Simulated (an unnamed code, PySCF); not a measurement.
Pair of molecules: CHN (SMILES C#N) (first 3 atoms) with GeH4 (SMILES [GeH4]); geometry from B3LYP-D3(BJ)/def2-TZVP.
(charge 0, multiplicity 1):
```xyz
8

C     -0.1556    -0.0408     0.5189
N     -0.3097     0.4319    -0.5140
H     -0.0117    -0.4775     1.4829
Ge     0.1191     0.0050     4.7260
H     -0.5321     1.2397     4.0874
H     -0.7960    -0.5727     5.8121
H      1.4841     0.3764     5.3179
H      0.3257    -1.0618     3.6321
```

Counterpoise-corrected where a basis set is named; no monomer relaxation.

The values were computed with the unnamed code (Gaussian basis) for Hartree–Fock, density functionals and correlated methods; PySCF for the dispersion terms. Each number belongs to the level named beside it.

Q: One of these levels gives -23.3 meV for the interaction energy. Which?
A) PBE/def2-TZVPPD
B) BLYP-D3(BJ)/def2-TZVPPD
C) HF/aug-cc-pVTZ

A: A, PBE/def2-TZVPPD. The others give 10.4 (HF/aug-cc-pVTZ), -43.0 (BLYP-D3(BJ)/def2-TZVPPD)

The unnamed code is an electronic-structure program.
